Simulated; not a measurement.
Species: SiH₃F, charge 0, singlet.
wB97X-D3(BJ)/def2-SVP geometry:
```xyz
5

Si    -0.3933    -0.0429    -0.3465
F      0.9468     0.3431     0.5088
H     -1.1346    -1.0867     0.7300
H     -1.6490    -0.0134     0.5028
H     -0.2323    -1.3877    -0.9600
```

Hartree-Fock and CCSD correlation energies in hartree. Open shells are spin-unrestricted; no spin-orbit coupling. Correlated methods leave the cores frozen. No relativity. The restricted determinant of H3FSi (saddle point or complex, singlet) is unstable towards broken spin symmetry in at least one set run.

```json
[
 {"basis": "cc-pV(T+d)Z", "X": "3", "E(HF)": "-390.08785", "E(corr, CCSD)": "-0.43105"},
 {"basis": "cc-pV(Q+d)Z", "X": "4", "E(HF)": "-390.10192", "E(corr, CCSD)": "-0.46169"},
 {"basis": "cc-pV(5+d)Z", "X": "5", "E(HF)": "-390.10497", "E(corr, CCSD)": "withheld"}
]
```

**Question.** Fit E(corr) = E∞ + A/X³ to X = 3 and 4, predict X = 5, and compare with the run.

**Answer.** A = (-0.43105 - (-0.46169))/(1/27 - 1/64) = 1.4310; E∞ = -0.46169 - A/64 = -0.48405; at X = 5, E∞ + A/125 = -0.47260. The run gave -0.47264, 0.04 mEh below the prediction. The same form on X = 4 and 5 gives E∞ = -0.48413, 0.08 mEh below the first estimate.
